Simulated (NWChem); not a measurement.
|  | SMILES | formula | geometry optimised at |
|---|---|---|---|
| A | C[Se]S | CH4SSe | PBE0/def2-SVP |
| B | [GeH3][Te][SeH] | GeH4TeSe | PBE0/def2-SVP |
| C | [CH3][SbH2] | CH5Sb | PBE0/def2-SVP |
| D | [CH3][Cr]([OH])(=[O])=[O] | CH4CrO3 | PBE0/def2-SVP |

Task: Rank by dipole moment, lowest first, as NWChem gives it at Hartree-Fock/def2-SVP; def2 core potentials past Kr. Flexible species stand in one conformer each, which need not be the lowest.

Result: C (0.68 D), B (1.46 D), A (1.91 D), D (3.00 D)
